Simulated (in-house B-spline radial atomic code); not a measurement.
Whole-atom quantities along the 30-electron series, configuration [Ar] 3d10 4s2. Breit and QED terms are first order and not part of the total energy; the density at the nucleus is averaged over the nuclear charge. Computed with a radial B-spline atomic code at the basis-set limit: Dirac-Hartree-Fock, average of the configuration, finite nuclei.

```
  ion   Z  E/Z² (Eh)  Σ<r²> (bohr²)  n(0)/Z³ (bohr⁻³)  Lamb diamagnetic shielding (ppm)  repulsion over attraction  Breit energy (eV)  self-energy (eV)  vacuum polarisation (eV)  Dirac less non-relativistic energy (Eh)
Gd34+  64    -2.5932         1.6658            2.2514                           6785.15                   0.090447             269.11            221.23                   -34.612                                  -449.57
Tb35+  65          ?              ?                 ?                                 ?                          ?                  ?                 ?                         ?                                        ?
Dy36+  66    -2.6175         1.5296            2.4089                           7065.86                   0.087703             298.46            247.84                   -39.896                                  -515.12
Ho37+  67    -2.6296         1.4674            2.5004                           7208.29                   0.086377             313.95            262.07                   -42.796                                  -550.66
Er38+  68    -2.6415         1.4087            2.5868                           7352.13                   0.085082             330.02            276.95                   -45.873                                   -588.1
Tm39+  69    -2.6533         1.3534            2.6888                            7497.5                   0.083815             346.67            292.51                   -49.152                                  -627.59
Yb40+  70    -2.6651         1.3011            2.7783                           7644.33                   0.082577              363.9            308.77                   -52.621                                  -669.13
Lu41+  71    -2.6768         1.2516            2.8762                           7792.79                   0.081364             381.75            325.76                   -56.309                                  -712.86
Hf42+  72          ?              ?                 ?                                 ?                          ?                  ?                 ?                         ?                                        ?
Ta43+  73          ?              ?                 ?                                 ?                          ?                  ?                 ?                         ?                                        ?
 W44+  74    -2.7116         1.1182            3.2348                           8248.56                   0.077875             439.11            381.42                   -68.846                                  -858.25
Re45+  75    -2.7232         1.0782            3.3665                           8404.13                   0.076758             459.55            401.66                   -73.555                                  -911.74
Os46+  76    -2.7347         1.0401            3.4962                           8561.58                   0.075664             480.68            422.78                   -78.545                                  -967.88
Ir47+  77    -2.7463         1.0039            3.6456                           8721.12                    0.07459             502.52            444.84                   -83.862                                 -1026.86
Pt48+  78    -2.7578         0.9694            3.7945                           8882.71                   0.073537             525.08            467.86                   -89.498                                 -1088.73
Au49+  79    -2.7693        0.93652            3.9554                           9046.51                   0.072503             548.39             491.9                    -95.49                                 -1153.64
Hg50+  80    -2.7809        0.90517            4.1198                           9212.54                   0.071487             572.45               517                   -101.85                                 -1221.69
Tl51+  81    -2.7924        0.87524            4.2985                           9380.97                    0.07049              597.3            543.21                   -108.61                                 -1293.05
Pb52+  82     -2.804        0.84665            4.4823                           9551.83                    0.06951             622.95            570.57                   -115.78                                 -1367.81
Bi53+  83    -2.8157        0.81931            4.6782                           9725.26                   0.068546             649.42            599.12                   -123.41                                 -1446.14
Po54+  84    -2.8274        0.79317            4.8764                           9901.31                   0.067599             676.73            628.93                    -131.5                                 -1528.13
At55+  85    -2.8391        0.76813            5.1134                           10080.3                   0.066665             704.93            660.04                   -140.14                                 -1614.13
```

Question: Fill in the row of Tb35+.

Answer: E/Z² (Eh): -2.6054; Σ<r²> (bohr²): 1.5956; n(0)/Z³ (bohr⁻³): 2.3439; Lamb diamagnetic shielding (ppm): 6924.9; repulsion over attraction: 0.089058; Breit energy (eV): 283.51; self-energy (eV): 234.24; vacuum polarisation (eV): -37.183; Dirac less non-relativistic energy (Eh): -481.5.

Question: Fill in the row of Hf42+.

Answer: E/Z² (Eh): -2.6884; Σ<r²> (bohr²): 1.2048; n(0)/Z³ (bohr⁻³): 2.9934; Lamb diamagnetic shielding (ppm): 7942.98; repulsion over attraction: 0.080177; Breit energy (eV): 400.23; self-energy (eV): 343.51; vacuum polarisation (eV): -60.242; Dirac less non-relativistic energy (Eh): -758.93.

Question: Fill in the row of Ta43+.

Answer: E/Z² (Eh): -2.7001; Σ<r²> (bohr²): 1.1603; n(0)/Z³ (bohr⁻³): 3.1121; Lamb diamagnetic shielding (ppm): 8094.88; repulsion over attraction: 0.079014; Breit energy (eV): 419.34; self-energy (eV): 362.05; vacuum polarisation (eV): -64.415; Dirac less non-relativistic energy (Eh): -807.35.

Question: With what power of Z does the column «vacuum polarisation (eV)» change over this range?

Answer: A fit of the logarithm of its size against log Z from Z = 64 to 85 has slope 4.92.

Cost: 44 timed runs behind this took 0.03 to 0.96 s of wall time each (median 0.27 s), on one thread (processor not recorded).
